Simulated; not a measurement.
A set of 12 reactions (redistribution), with CCSD(T)/CBS values in kJ/mol:

| reaction | ΔE |
| --- | --- |
| `N=C[S][SnH3]` + `[AlH2][CH2][GaH2]` → `[GaH2][SnH3]` + `N=CS[CH2][AlH2]` | 52.0 |
| `O[SiH]([SiH3])[AlH][Cl]` + `[CH3][GeH2][SH]` → `[CH3][GeH2][AlH][Cl]` + `O[SiH]([SiH3])S` | -45.4 |
| `[Cl][SnH]([Cl])[Cl]` + `C[O][Ga]([OH])[SH]` → `[SH][SnH]([Cl])[Cl]` + `C[O][Ga]([OH])[Cl]` | -0.1 |
| `B[SiH2]C#N` + `N[SiH](Cl)N[SiH3]` → `N#C[SiH2]N[SiH3]` + `B[SiH](N)Cl` | 27.0 |
| `B[SiH2]C#N` + `C[CH2][Zn][CH3]` → `B[CH2][Zn][CH3]` + `C[SiH2]C#N` | -143.1 |
| `F[CH](F)[GaH2]` + `FC([SiH3])B[SiH3]` → `F[CH]([GaH2])B[SiH3]` + `FC(F)[SiH3]` | -50.0 |
| `[CH3][AlH][N]([SiH3])[SiH3]` + `[Cl][In]([Cl])[I]` → `[CH3][AlH][I]` + `[SiH3][N]([SiH3])[In]([Cl])[Cl]` | 55.5 |
| `O[AsH][SiH3]` + `C[CH2][Al]([OH])[Cl]` → `CC[AsH][SiH3]` + `[OH][Al]([OH])[Cl]` | -150.8 |
| `O[BH][SnH2][F]` + `BCSCF` → `BCSBO` + `F[CH2][SnH2][F]` | -92.0 |
| `C=C(F)BS` + `CC(C)BO` → `CC(C)BS` + `C=C(F)BO` | -8.2 |
| `O[SiH]([SiH3])[AlH][Cl]` + `C[S][GeH3]` → `O[SiH]([SiH3])[GeH3]` + `C[S][AlH][Cl]` | -82.8 |
| `[CH3][Sb]([OH])[GaH2]` + `O[SiH2][SiH3]` → `[CH3][SbH][OH]` + `O[SiH]([SiH3])[GaH2]` | 35.9 |

Computed with an electronic-structure code on PBE0-D4/def2-TZVP structures; ΔE is electronic, products minus reactants. CCSD(T)/CBS adds triple-zeta CCSD(T) − MP2 to the extrapolated MP2 energy (def2 sets, frozen cores). This one scheme is used for every species. DFT in def2-TZVPP. B3LYP here is the variant with VWN-RPA as its local correlation; programs differ in this. def2 core potentials past Kr. For As, Ga, Ge, I, In, Sb, Sn outer-core shells are correlated without core-valence functions, which leaves a few kJ/mol of doubt a bond. Scalar relativity is left out up to krypton. One conformer a species, not always the lowest. Close contacts that the SMILES don't draw, and that count in the energies: Al···S 2.51 Å in `N=CS[CH2][AlH2]`; Cl···B 2.18 Å in `B[SiH](N)Cl`; S···B 2.14 Å in `BCSBO`.

(1) Give the mean, mean absolute and largest difference (level minus CCSD(T)/CBS, kJ/mol) for: PBE-D4, B3LYP-D4, PBE, r2SCAN, B3LYP, HF/def2-TZVPP, MP2/def2-TZVPP, SCS-MP2/def2-TZVPP, CCSD/def2-TZVPP, HF/def2-QZVPP, MP2/def2-QZVPP, SCS-MP2/def2-QZVPP, HF/CBS(def2), CCSD/CBS(def2). (An estimate is asked.)

The largest T1 diagnostic in the set is 0.015, for `O[BH][SnH2][F]` (customary mark 0.02).

CCSD(T)/CBS is a level of theory with its own doubt, and the functionals carry their triple-zeta basis error, so these figures describe this set and don't rank the functionals.

## Answers

(1) Computed: 
```
             level  mean  mean absolute  largest
            PBE-D4  -0.6            8.3    -23.4
          B3LYP-D4   3.7            5.4     13.8
               PBE   0.0            8.2    -24.8
            r2SCAN  -1.3            5.0    -11.9
             B3LYP   4.7            6.6     15.4
     HF/def2-TZVPP  12.2           12.8     45.8
    MP2/def2-TZVPP  -3.3            4.5    -10.1
SCS-MP2/def2-TZVPP   0.3            2.0      3.9
   CCSD/def2-TZVPP   1.5            2.9      8.0
     HF/def2-QZVPP  12.5           13.0     46.5
    MP2/def2-QZVPP  -2.9            4.5     -8.8
SCS-MP2/def2-QZVPP   0.8            1.9      5.0
      HF/CBS(def2)  12.5           13.0     46.6
    CCSD/CBS(def2)   2.2            2.4      8.6
```

Wall times of runs on species here (4 to 15 atoms): PBE-D4/def2-TZVPP single point (46 runs), 1.1 to 6.5 s each on 2 to 4 threads, plus one NVIDIA H100 GPU for 2 of the runs; PBE0-D4/def2-TZVPP single point (46 runs), 1.2 to 12 s each on 2 to 4 threads, plus one NVIDIA H100 GPU for 2 of the runs; CCSD(T)/def2-QZVPP single point (3 runs), 8.5 to 18 s each on one NVIDIA H100 GPU, with 2 threads; MP2/def2-QZVPP single point (41 runs), 4.4 to 45 s each on 2 to 4 threads, plus one NVIDIA H100 GPU for 4 of the runs; CCSD(T)/def2-TZVPP single point (44 runs), 2.4 s to 5.7 min each on 2 to 4 threads, plus one NVIDIA H100 GPU for 9 of the runs; PBE0-D4/def2-TZVP vibrational analysis (34 runs), 50 s to 5.3 min each on 2 to 4 threads, plus one NVIDIA H100 GPU for 3 of the runs. They ran on various AMD EPYC, Arm Neoverse and Intel Xeon processors (where recorded). Some hosts and some GPUs were shared, and the program was a development build.
